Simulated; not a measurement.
Reactions of C2H7AlFN, SMILES `[CH3][Al]([NH2])[CH2]F`.

Program: an electronic-structure code. Geometries: PBE0-D4/def2-TZVP. ΔE: electronic, gas phase. CBS: MP2 limit from def2 TZ/QZ plus the TZ coupled-cluster correction, frozen cores. This one scheme is used for every species. DFT in def2-TZVPP. For Br outer-core shells are correlated without core-valence functions, which leaves a few kJ/mol of doubt a bond. Scalar relativity is left out up to krypton. One conformer a species, not always the lowest.

```json
{"reaction": "`[CH3][Al]([NH2])[CH2]F` + HCl → `[CH3][Al]([NH2])[Cl]` + `CF`", "CCSD(T)/CBS(def2) (kJ/mol)": "-196"}
{"reaction": "`[CH3][Al]([NH2])[CH2]F` + H₂ → `[CH3][AlH][CH2]F` + NH₃", "CCSD(T)/CBS(def2) (kJ/mol)": "?"}
{"reaction": "`[CH3][Al]([NH2])[CH2]F` + H₂O → `[CH3][Al]([OH])[CH2]F` + NH₃", "CCSD(T)/CBS(def2) (kJ/mol)": "-44"}
{"reaction": "`[CH3][Al]([NH2])[CH2]F` + H₂S → `[CH3][Al]([NH2])[SH]` + `CF`", "CCSD(T)/CBS(def2) (kJ/mol)": "?"}
{"reaction": "`[CH3][Al]([NH2])[CH2]F` + H₂O → `[CH3][Al]([NH2])[OH]` + `CF`", "CCSD(T)/CBS(def2) (kJ/mol)": "?"}
{"reaction": "`[CH3][Al]([NH2])[CH2]F` → `[CH3][Al]([F])[CH2]N`", "CCSD(T)/CBS(def2) (kJ/mol)": "-105"}
{"reaction": "`[CH3][Al]([NH2])[CH2]F` + HBr → `[CH3][Al]([NH2])[Br]` + `CF`", "CCSD(T)/CBS(def2) (kJ/mol)": "-198"}
{"reaction": "`[CH3][Al]([NH2])[CH2]F` + H–F → `[CH3][Al]([F])[CH2]F` + NH₃", "CCSD(T)/CBS(def2) (kJ/mol)": "-96"}
{"reaction": "`[CH3][Al]([NH2])[CH2]F` + H₂S → `[NH2][Al]([SH])[CH2]F` + CH₄", "CCSD(T)/CBS(def2) (kJ/mol)": "-121"}
{"reaction": "`[CH3][Al]([NH2])[CH2]F` + H₂ → `[CH3][Al]([CH3])[NH2]` + H–F", "CCSD(T)/CBS(def2) (kJ/mol)": "-142"}
```

Question: Fill in the missing values. (An estimate is asked.)

Answer: the program gave: `[CH3][Al]([NH2])[CH2]F` + H₂ → `[CH3][AlH][CH2]F` + NH₃: +82.6 kJ/mol; `[CH3][Al]([NH2])[CH2]F` + H₂S → `[CH3][Al]([NH2])[SH]` + `CF`: -140.0 kJ/mol; `[CH3][Al]([NH2])[CH2]F` + H₂O → `[CH3][Al]([NH2])[OH]` + `CF`: -158.3 kJ/mol.

Largest T1 diagnostic: 0.012, for `[CH3][Al]([F])[CH2]F`.

Wall times of runs on species here (2 to 12 atoms): PBE0-D4/def2-TZVPP single point (20 runs), 0.05 to 4.9 s each on 2 to 4 threads; PBE0-D4/def2-TZVP vibrational analysis (17 runs), 0.15 s to 3.5 min each on 2 to 4 threads; CCSD(T)/def2-TZVPP single point (20 runs), 0.1 s to 3.4 min each on 2 to 4 threads, plus one NVIDIA H100 GPU for one of the runs; PBE0-D4/def2-TZVP relaxation (20 runs), 0.15 s to 3.3 min each on 2 to 4 threads. They ran on various AMD EPYC, Arm Neoverse and Intel Xeon processors (where recorded). Some hosts and some GPUs were shared with other jobs. The program was a development build.
